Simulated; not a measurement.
Trial structure: C3H9O2Si (intended: SMILES CO[Si](C)OC), torsions set: C1-O2-Si3-C4 = 90 deg, C4-Si3-O5-C6 = 0 deg.

```xyz
15

C     -1.1005    -1.3423    -1.5035
O      0.2674    -1.2932    -1.2686
Si     1.1550    -0.1856    -0.4356
C      1.2664    -0.7242     1.3982
O      0.3678     1.2120    -0.6592
C     -0.2297     2.0617     0.2888
H     -1.4409    -0.4541    -2.0434
H     -1.3039    -2.2283    -2.1050
H     -1.6546    -1.4099    -0.5641
H      0.2757    -0.7063     1.8521
H      1.6592    -1.7347     1.4832
H      1.9098    -0.0704     1.9789
H      0.2429     3.0435     0.2218
H     -0.1221     1.6739     1.3013
H     -1.2925     2.1581     0.0552
```
Charge 0, spin multiplicity 2.

Problem. What does the optimisation end at, by PBE/def2-TZVP, unrestricted as run?

Solution. After 37 energy evaluations the energy has fallen by 6.42 kcal/mol and the intended bonds are there. The end point (C1): minimum. The set torsions now read 170, 74°.

Final geometry:
```xyz
15

C     -1.1056    -1.4977    -1.8342
O     -0.1673    -1.5276    -0.7600
Si     0.6193    -0.1927    -0.1643
C      1.4639    -0.7844     1.4141
O     -0.5656     0.9470     0.1423
C     -0.3081     2.2969     0.5151
H     -0.6269    -1.1793    -2.7754
H     -1.4958    -2.5164    -1.9661
H     -1.9433    -0.8174    -1.6143
H      0.7055    -1.1886     2.1027
H      2.1924    -1.5738     1.1843
H      1.9930     0.0418     1.9090
H      0.4244     2.7752    -0.1571
H      0.0684     2.3642     1.5503
H     -1.2542     2.8530     0.4537
```

At the end point <S²> = 0.75. Bonds are judged by distance (1.2 times the sum of covalent radii, 1.32 for bridging hydrogen, 1.5 where pieces are held stiffly; atoms across a flat four-ring of two O, N, S or halogen bridges, and doubly bridged s-block atoms, are not joined).
